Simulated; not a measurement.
Isoelectronic series with 39 electrons, all held in the configuration [Kr] 4d1 5s2, which need not be the ground one along the series. All-electron calculation, scalar-relativistic Kohn-Sham, PBE, spin-polarised, spherical densities, finite nucleus; open shells are filled with parallel spins first (spin-orbit coupling, left out, can overturn this in heavy ions); Fermi nuclear charge, rms radius of each element as measured or else 0.836 A^(1/3) + 0.57 fm. Program: a radial shooting solver on a logarithmic mesh with Libxc functionals. Total energies (hartree) and mean radii <r> (bohr) (* marks an orbital that is empty in some or all of the ions):

[
 {"ion": "Ru5+", "E (hartree)": "-4523.41029", "5p up*": "2.381", "4d down*": "1.258", "5s down": "2.160", "5s up": "2.148", "4d up": "1.255"},
 {"ion": "In10+", "E (hartree)": "-5845.74528", "5p up*": "1.687", "4d down*": "0.9187", "5s down": "1.581", "5s up": "1.576", "4d up": "0.9174"},
 {"ion": "Xe15+", "E (hartree)": "-7356.31663", "5p up*": "1.329", "4d down*": "0.7359", "5s down": "1.264", "5s up": "1.262", "4d up": "0.7352"},
 {"ion": "Pr20+", "E (hartree)": "-9060.6106", "5p up*": "1.104", "4d down*": "0.6174", "5s down": "1.058", "5s up": "1.056", "4d up": "0.6170"},
 {"ion": "Gd25+", "E (hartree)": "-10965.2214", "5p up*": "0.9458", "4d down*": "0.5332", "5s down": "0.9101", "5s up": "0.9090", "4d up": "0.5329"},
 {"ion": "Tm30+", "E (hartree)": "-13078.1431", "5p up*": "0.8281", "4d down*": "0.4697", "5s down": "0.7982", "5s up": "0.7975", "4d up": "0.4695"},
 {"ion": "W35+", "E (hartree)": "-15408.6749", "5p up*": "0.7366", "4d down*": "0.4200", "5s down": "0.7101", "5s up": "0.7095", "4d up": "0.4198"},
 {"ion": "Au40+", "E (hartree)": "-17968.0507", "5p up*": "0.6631", "4d down*": "0.3798", "5s down": "0.6384", "5s up": "0.6379", "4d up": "0.3797"},
 {"ion": "Po45+", "E (hartree)": "-20769.4458", "5p up*": "0.6026", "4d down*": "0.3467", "5s down": "0.5787", "5s up": "0.5783", "4d up": "0.3466"},
 {"ion": "Ac50+", "E (hartree)": "-23828.9273", "5p up*": "0.5518", "4d down*": "0.3188", "5s down": "0.5280", "5s up": "0.5277", "4d up": "0.3187"},
 {"ion": "Pu55+", "E (hartree)": "-27165.2286", "5p up*": "0.5086", "4d down*": "0.2950", "5s down": "0.4843", "5s up": "0.4840", "4d up": "0.2949"},
 {"ion": "Es60+", "E (hartree)": "-30804.2894", "5p up*": "0.4712", "4d down*": "0.2744", "5s down": "0.4460", "5s up": "0.4457", "4d up": "0.2743"},
 {"ion": "Rf65+", "E (hartree)": "-34773.3715", "5p up*": "0.4386", "4d down*": "0.2564", "5s down": "0.4120", "5s up": "0.4118", "4d up": "0.2563"},
 {"ion": "Mt70+", "E (hartree)": "-39111.1632", "5p up*": "0.4098", "4d down*": "0.2405", "5s down": "0.3815", "5s up": "0.3813", "4d up": "0.2405"},
 {"ion": "Fl75+", "E (hartree)": "-43864.4044", "5p up*": "0.3842", "4d down*": "0.2264", "5s down": "0.3538", "5s up": "0.3536", "4d up": "0.2264"}
]

Time and hardware: 15 timed runs behind this took 0.14 to 0.17 s of wall time each (median 0.16 s), on one thread (processor not recorded).
